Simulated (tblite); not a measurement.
All values are computed: GFN2-xTB (tblite) harmonic vibrations without scaling, gas phase. Errors from tens to a few hundred cm⁻¹ against measured bands are possible. Modes of hydrogen on phosphorus can be 10 to 20 % off. One conformer each. Thermal functions are those of the rigid rotor and harmonic oscillator, without mixing of conformers.

Question: Order these by their ideal-gas entropy at 298.15 K and 1 bar, highest first (J/(mol K)).
A. `C#CC[C@H](F)CC`
B. `[H]/P=P\C=C`
C. `CS(=O)(=O)[N-]S(=O)(=O)Cl`
D. `C=C1CC[C@H]1C(F)=C(F)F`
E. `C[PH+]1CCC(=O)CC1`
F. `O=S(=O)(Cl)c1cccc(F)c1`
G. `CCC1=C[C@@H](F)C1`

Answer: F (428.3), D (420.0), C (413.0), E (392.9), A (374.8), G (359.4), B (317.3).

```csv
SMILES,atoms,mass (u),symmetry number,modes under 300 cm⁻¹,ZPE (kJ/mol),S translation (J/(mol K)),S rotation,S vibration,S,Cp
O=S(=O)(Cl)c1cccc(F)c1,15,193.96,1,7,235.9,174.6,129.7,124.0,428.3,162.7
C=C1CC[C@H]1C(F)=C(F)F,17,148.05,1,6,320.1,171.2,124.5,124.3,420.0,156.1
CS(=O)(=O)[N-]S(=O)(=O)Cl,12,191.92,1,7,160.8,174.4,125.2,113.3,413.0,152.6
C[PH+]1CCC(=O)CC1,20,131.06,1,7,433.0,169.7,120.4,102.8,392.9,155.4
C#CC[C@H](F)CC,16,100.07,1,6,344.6,166.3,117.3,91.3,374.8,132.1
CCC1=C[C@@H](F)C1,16,100.07,1,4,349.6,166.3,115.5,77.5,359.4,119.5
[H]/P=P\C=C,8,89.98,1,2,132.8,165.0,108.0,44.3,317.3,83.6
```

Entropies and Cp are for 298.15 K and 1 bar.

Time and hardware: 5 of the runs behind this (GFN2-xTB harmonic vibrations; inputs of 8 to 20 atoms) took 0.11 to 1.2 s of wall time each (median 0.63 s), on one thread of Arm Neoverse N1 or Arm Neoverse V2. The hosts were shared with other jobs, which can slow a run.
